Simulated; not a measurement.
Th, configuration [Hg] 6p4 6d4 7s2 (not the ground configuration).

Method: Dirac Kohn-Sham, PBE, spin-unpolarised, spherical densities, finite nucleus; open shells are shared between the two j in proportion to 2j + 1; Fermi nuclear charge, rms radius 5.7848 fm; computed with a radial shooting solver on a logarithmic mesh with Libxc functionals.

Energy parts (eV):
total: -721660.28
kinetic: 872665.07
electron-nucleus: -1851554.82
Hartree: 269721.00
exchange-correlation: -12491.52

Orbitals (lengths in bohr, moments of r in powers of bohr; <r^-3> diverges for s and p1/2; r(max) is where P^2 peaks):
orbital	occ.	eigenvalue (eV)	<r^-3>	<r^2>	r(max)	small-component weight
1s1/2	2	-109670.1	-	0.0002787	0.008453	1.21e-01
2s1/2	2	-20320.64	-	0.004121	0.05021	2.84e-02
2p1/2	2	-19598.70	-	0.002849	0.03602	2.85e-02
2p3/2	4	-16166.10	32620	0.004017	0.04469	2.43e-02
3s1/2	2	-5096.040	-	0.02664	0.1416	9.71e-03
3p1/2	2	-4763.982	-	0.02397	0.1312	9.67e-03
3p3/2	4	-3977.839	8014	0.03013	0.1484	8.44e-03
3d3/2	4	-3440.946	1422	0.02268	0.1144	8.33e-03
3d5/2	6	-3279.587	1108	0.02432	0.1190	8.02e-03
4s1/2	2	-1284.881	-	0.1243	0.3156	3.49e-03
4p1/2	2	-1135.534	-	0.1243	0.3116	3.39e-03
4p3/2	4	-932.9278	2086	0.1524	0.3455	2.92e-03
4d3/2	4	-691.9987	345.2	0.1530	0.3337	2.71e-03
4d5/2	6	-654.5114	262.0	0.1621	0.3436	2.59e-03
4f5/2	6	-338.5429	63.49	0.1588	0.2942	2.25e-03
4f7/2	8	-328.9855	59.58	0.1635	0.2985	2.20e-03
5s1/2	2	-286.7290	-	0.5450	0.6612	1.09e-03
5p1/2	2	-229.7519	-	0.5959	0.6821	9.99e-04
5p3/2	4	-183.3068	476.7	0.7307	0.7537	8.42e-04
5d3/2	4	-99.4860	64.33	0.9418	0.8211	6.59e-04
5d5/2	6	-92.6150	48.27	1.000	0.8448	6.25e-04
6s1/2	2	-49.1766	-	2.575	1.406	2.77e-04
6p1/2	1.33333	-32.3413	-	3.196	1.531	2.24e-04
6p3/2	2.66667	-24.0429	83.00	4.050	1.710	1.79e-04
7s1/2	2	-4.9839	-	16.64	3.358	4.44e-05
6d3/2	1.6	-4.8112	6.334	8.984	2.258	8.44e-05
6d5/2	2.4	-4.1521	4.558	9.902	2.349	7.69e-05
7p1/2	0	-1.9071	-	28.50	4.128	2.53e-05
7p3/2	0	-1.1833	6.760	39.81	4.797	1.77e-05

The highest occupied level is 6d5/2 at -4.152 eV. The density falls to 0.001 e/bohr^3 at r = 5.41 bohr. Summed over all electrons, <r^2> = 112.0 bohr^2, which gives a Langevin (diamagnetic) susceptibility term of -88.7 x 10^-6 cm^3/mol.

Run time: the calculation behind this took 0.22 s of wall time on one thread (processor not recorded).
